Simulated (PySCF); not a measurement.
Gas-phase reaction: Br2 + 2 F + C2F4 = 2 CF3Br

Method: PySCF energies (xtb for GFN2) plus ideal-gas RRHO corrections (1 bar). † marks an energy on the PBE0/def2-TZVP geometry and frequencies; other levels use their own. CCSD(T) freezes the core. Open shells (unrestricted): F (multiplicity 2, electronic degeneracy 6); the rest are closed-shell singlets. GFN2 has no spin-polarisation term. Spin-orbit splitting is ignored; it lowers the true energy and changes the entropy of F. Br: all electrons, no relativistic terms. CCSD(T) isn't extrapolated to the basis-set limit; its ΔH°(298 K) is -789.4 kJ in def2-SVP and -810.4 kJ in def2-TZVPP. The harmonic model lacks anharmonicity and excited electronic states, which grow with temperature; levels with a mode under 35 cm⁻¹ are left out.

ΔH° and ΔS° at 298 K: BLYP/def2-TZVP† -788 kJ, -270 J/K; CCSD(T)/def2-SVP† -789 kJ, -270 J/K; CCSD(T)/def2-TZVPP† -810 kJ, -270 J/K; GFN2-xTB -660 kJ, -268 J/K.

Problem. With the heat capacities included, give log10 K (1 bar) at 500, 800, 1000, 1600, 2500 K from BLYP/def2-TZVP†, CCSD(T)/def2-SVP†, CCSD(T)/def2-TZVPP†, GFN2-xTB.

Solution. 
```tsv
T (K)	BLYP/def2-TZVP†	CCSD(T)/def2-SVP†	CCSD(T)/def2-TZVPP†	GFN2-xTB
500	68.1	68.3	70.5	54.9
800	37.2	37.3	38.6	29.0
1000	26.8	26.9	28.0	20.3
1600	11.4	11.4	12.1	7.4
2500	2.1	2.2	2.6	-0.3
```
